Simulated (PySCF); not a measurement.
## Spinor energies of Am⁶³⁺ (americium, charge +63)

Start: [Ar] 3d10 4s2 4p2; 4p1/2 filled at m_j = -1/2, +1/2. Calculated with PySCF 2.14 in an even-tempered Gaussian basis (15 s from 12 bohr⁻², ratio 2.8; 14 p from 15 bohr⁻², ratio 2.8; 8 d from 27 bohr⁻², ratio 2.8; 4 f from 62 bohr⁻², ratio 3): generalised Hartree-Fock with the X2C-1e Hamiltonian and a Gaussian nucleus; one run each with spin-orbit coupling (SO) switched off, then screened by Boettger's factors.

```
spinor shell  electrons  ε, spin-free (eV)  ε, screened SO (eV)  weight of nominal j (screened SO)  rms radius, screened SO (bohr)
       1s1/2          2          -129754.7            -129644.4                              1.000                          0.0145
       2s1/2          2           -27891.7             -27851.6                              1.000                          0.0588
       2p1/2          2           -23674.7             -27018.5                              1.000                          0.0491
       2p3/2          4           -23674.7             -22501.7                              1.000                          0.0590
       3s1/2          2            -9893.5              -9876.0                              1.000                           0.149
       3p1/2          2            -8703.1              -9514.9                              1.000                           0.140
       3p3/2          4            -8703.1              -8401.8                              1.000                           0.159
       3d3/2          4            -7734.2              -7858.5                              1.000                           0.137
       3d5/2          6            -7734.2              -7633.8                              1.000                           0.141
       4s1/2          2            -4778.5              -4772.6                              1.000                           0.307
       4p1/2          2            -4369.7              -4630.0                              1.000                           0.297
```

| quantity | spin-free | screened SO |
| --- | --- | --- |
| E (hartree) | -26924.96092 | -27045.53185 |
| M_J | 0 | 0 |
| ⟨J²⟩ | 2.000 | 0.000 |
| ⟨L²⟩ | 2.000 | 1.457 |
| ⟨S²⟩ | 2.000 | 1.457 |

Breit and QED terms are absent; they matter most for the inner s and p1/2 levels.

Densities and radii are taken from the X2C orbitals without a picture-change correction, which distorts them close to the nucleus.

Without spin-orbit coupling the j labels of p, d and f shells carry no meaning; the spin-free column gives the mean over the occupied spinors of each nl shell.

Timing: of two timed runs behind this, the shorter needed 9.1 s of wall time and the longer 19 s, on one thread of Arm Neoverse N1. The hosts were shared, so the times are rough. Work shared with other runs, such as the integrals, isn't counted.
